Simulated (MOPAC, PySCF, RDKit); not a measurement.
Positional isomers: silole formyl+trifluoromethyl. All species are isolated molecules in the gas phase. One relaxed conformer stands for each flexible species; it need not be the lowest. Strings in code marks are SMILES.

Quantity: electronic energy of isomers of C6H5F3OSi relative to `O=CC1=C[SiH2]C(C(F)(F)F)=C1` (O–C–C–C torsion 180°), in kJ/mol. Semi-empirical values (MOPAC) are differences of heats of formation. Force-field values (RDKit) are differences of steric energies, which aren't made for comparing isomers with other bonds.

Level 1: B3LYP-D3(BJ)/def2-TZVP // B3LYP-D3(BJ)/def2-SVP (PySCF)
Level 2: PBE-D3(BJ)/def2-TZVP // B3LYP-D3(BJ)/def2-SVP (PySCF)
Level 3: AM1 // B3LYP-D3(BJ)/def2-SVP (MOPAC)
Level 4: UFF, relaxed from the DFT geometry (RDKit)

| species | level 1 | level 2 | level 3 | level 4 |
|---|---|---|---|---|
| `O=CC1=CC=C[Si@@H]1C(F)(F)F` (O–C–C–Si torsion 1°) | 5.60 | 3.28 | -16.78 | -14.57 |
| `O=CC1=C(C(F)(F)F)[SiH2]C=C1` (O–C–C–C torsion 180°) | 14.80 | 13.74 | 11.23 | 2.13 |
| `O=CC1=C[SiH2]C=C1C(F)(F)F` (O–C–C–C torsion 0°) | 22.85 | 21.92 | 9.26 | 7.19 |
| `O=C[Si@@H]1C=CC=C1C(F)(F)F` (O–C–Si–C torsion 113°) | 28.60 | 25.92 | 3.52 | -8.45 |
| `O=C[Si]1(C(F)(F)F)C=CC=C1` (O–C–Si–C torsion 175°) | 46.4 | 43.8 | -14.02 | -17.76 |
| `O=CC1=C(C(F)(F)F)C=C[SiH2]1` (O–C–C–Si torsion 0°) | 15.66 | 13.50 | 18.69 | 6.95 |
| `O=C[Si@@H]1C=CC(C(F)(F)F)=C1` (O–C–Si–C torsion 129°) | 34.95 | 31.92 | 1.48 | -3.35 |
| `O=CC1=CC(C(F)(F)F)=C[SiH2]1` (O–C–C–Si torsion 0°) | -1.43 | -2.35 | -1.69 | 0.47 |
| `O=CC1=CC=C(C(F)(F)F)[SiH2]1` (O–C–C–Si torsion 180°) | 5.39 | 3.31 | 0.04 | 0.87 |
| `O=CC1=C[Si@@H](C(F)(F)F)C=C1` (O–C–C–C torsion 180°) | 11.44 | 9.92 | -18.83 | -14.01 |
